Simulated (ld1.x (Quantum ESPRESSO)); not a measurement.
## PW91 ultrasoft dataset for V, scalar-relativistic all-electron reference.

- Element: vanadium (V)
- Generator: ld1.x (Quantum ESPRESSO) 7.5
- Type: ultrasoft
- Functional: PW91
- Relativity: scalar-relativistic
- Frozen core: [Ne] 3s2
- Valence charge: 11
- Reference configuration: 3p6 3d3 4s1 4p0 (charge +1)
- Partial waves: 4s (bound): rcut 1.70, rcutus 2.05 bohr; 4s channel at 0.7 Ry: rcut 1.70, rcutus 2.05 bohr; 3p (bound): rcut 1.55, rcutus 1.95 bohr; 4p (bound, empty): rcut 1.55, rcutus 1.95 bohr; 3d (bound): rcut 1.15, rcutus 1.30 bohr; 3d channel at 0.9 Ry: rcut 1.15, rcutus 1.30 bohr
- Local potential: all-electron potential smoothed inside 1.25 bohr (lloc = -1)
- Core correction: none
- Augmentation charge: PSQ, radius 1.30 bohr

Question: Does the generator finish with these settings?

Answer: No. ld1.x (Quantum ESPRESSO) 7.5 stopped with "find_q: problem finding q": no Bessel wave vectors were found that match the logarithmic derivative at the chosen radius.

The calculation behind this lasted 0.11 s of wall time on one thread (processor not recorded).
